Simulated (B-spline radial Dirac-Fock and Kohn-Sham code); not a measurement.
Magnetic form factor of the 4d shell of Pa⁵²⁺

System: protactinium as Pa⁵²⁺, [Kr] 4d3.

The run's input, task.json:

```json
{"items": [{
  "Z": 91,
  "q": 52,
  "cfg": [[1, 0, 2], [2, 0, 2], [2, 1, 6], [3, 0, 2], [3, 1, 6], [3, 2, 10], [4, 0, 2], [4, 1, 6], [4, 2, 3]],
  "A": 231,
  "rrms": 5.6995,
  "do": ["scatter"],
  "s": [0.0, 0.1, 0.12, 0.14, 0.17, 0.2, 0.24, 0.29, 0.35, 0.42, 0.5, 0.6, 0.72, 0.86, 1.03, 1.23, 1.48, 1.77, 2.12, 2.54, 3.05, 3.65, 4.37],
  "pz": [0, 0.1, 0.2, 0.3, 0.4, 0.5, 0.6, 0.8, 1.0, 1.2, 1.4, 1.6, 1.8, 2.0, 2.5, 3.0, 4.0, 5.0, 7.0, 10.0, 15.0, 20.0, 30.0, 40.0, 60.0, 100.0],
  "hv_scatter": [2000, 5000, 8047.8, 17479.3, 20000, 30000, 200000, 500000]
}]}
```

Run with: `python xray_run.py task.json out`

Model: relativistic Hartree-Fock (Dirac-Fock) wave functions, averaged over the configuration. Program: an atomic code on a B-spline grid. ⟨j_K⟩ is the integral of the 4d radial density with the spherical Bessel function j_K(4πsr), s = sin θ/λ.

```csv
s (Å⁻¹),⟨j0⟩,⟨j2⟩,⟨j4⟩
0,1.0000,0.0000,0.0000
0.1,0.9919,0.0033,0.0000
0.12,0.9883,0.0047,0.0000
0.14,0.9841,0.0063,0.0000
0.17,0.9766,0.0093,0.0000
0.2,0.9678,0.0128,0.0001
0.24,0.9539,0.0183,0.0001
0.29,0.9333,0.0263,0.0003
0.35,0.9041,0.0376,0.0005
0.42,0.8646,0.0527,0.0011
0.5,0.8129,0.0720,0.0021
0.6,0.7407,0.0980,0.0041
0.72,0.6464,0.1302,0.0080
0.86,0.5318,0.1659,0.0149
1.03,0.3958,0.2022,0.0268
1.23,0.2535,0.2291,0.0454
1.48,0.1177,0.2347,0.0725
```

Radial moments of the shell: ⟨r²⟩ = 0.1109, ⟨r⁴⟩ = 0.01790, ⟨r⁶⟩ = 0.003771 in powers of bohr.

Values without a named source are computed, but for edge energies of neutral atoms, which are taken from tables.
